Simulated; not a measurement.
Program: an electronic-structure code. Geometries: PBE0-D4/def2-TZVP. ΔE: electronic, gas phase. CCSD(T)/CBS is the MP2 limit (def2-TZVPP, def2-QZVPP) plus CCSD(T) − MP2 in def2-TZVPP, frozen cores. Functionals use def2-TZVPP. B3LYP here is the variant with VWN-RPA as its local correlation; programs differ in this. Each species was taken in one conformer, which may not be the lowest.

Consider the formal exchange of groups at the Si–Si bond: `O[SiH2][SiH](O)[SiH3]` + `CCOC` → `CCO[SiH3]` + `C[SiH](O)[SiH2]O`.

| level | ΔE (kcal/mol) | difference from CCSD(T)/CBS |
| --- | --- | --- |
| PBE-D4 | -35.4 | 6.5 |
| r2SCAN-D4 | -40.2 | 1.7 |
| PBE0-D4 | -37.4 | 4.5 |
| B3LYP-D4 | -40.2 | 1.7 |
| ωB97X-V | -39.9 | 2.0 |
| ωB97M-V | -42.3 | -0.4 |
| B2PLYP | -42.0 | -0.1 |
| PBE | -35.4 | 6.5 |
| r2SCAN | -40.2 | 1.7 |
| PBE0 | -37.4 | 4.5 |
| B3LYP | -40.2 | 1.7 |
| HF/def2-TZVPP | -44.1 | -2.2 |
| MP2/def2-TZVPP | -44.4 | -2.5 |
| SCS-MP2/def2-TZVPP | -43.8 | -1.9 |
| CCSD/def2-TZVPP | -41.7 | 0.2 |
| CCSD(T)/def2-TZVPP | -41.2 | 0.7 |
| HF/def2-QZVPP | -44.5 | -2.6 |
| MP2/def2-QZVPP | -44.9 | -3.0 |
| SCS-MP2/def2-QZVPP | -44.3 | -2.4 |
| HF/CBS(def2) | -44.6 | -2.7 |
| MP2/CBS(def2) | -45.0 | -3.1 |
| CCSD/CBS(def2) | -42.4 | -0.5 |
| CCSD(T)/CBS | -41.9 | 0 |

Largest T1 diagnostic among the species: 0.013.

From PBE to PBE0 (25 % exact exchange), in def2-TZVPP and without D4, ΔE moves by −2.0 kcal/mol.

CCSD(T)/CBS has its own doubt, a few kJ/mol and more with outer-core shells, so smaller differences from it don't rank the levels.

Wall times of runs on species here (12 to 13 atoms): PBE-D4/def2-TZVPP single point (4 runs), 2.3 to 6 s each; B3LYP-D4/def2-TZVPP single point (4 runs), 3.8 to 8 s each; MP2/def2-QZVPP single point (4 runs), 20 to 48 s each; CCSD(T)/def2-TZVPP single point (4 runs), 1.8 to 5.7 min each. They ran on 2 to 4 threads of Arm Neoverse V1 or Arm Neoverse V2 (where recorded). Some hosts were shared, so the times are rough. The program was a development build.
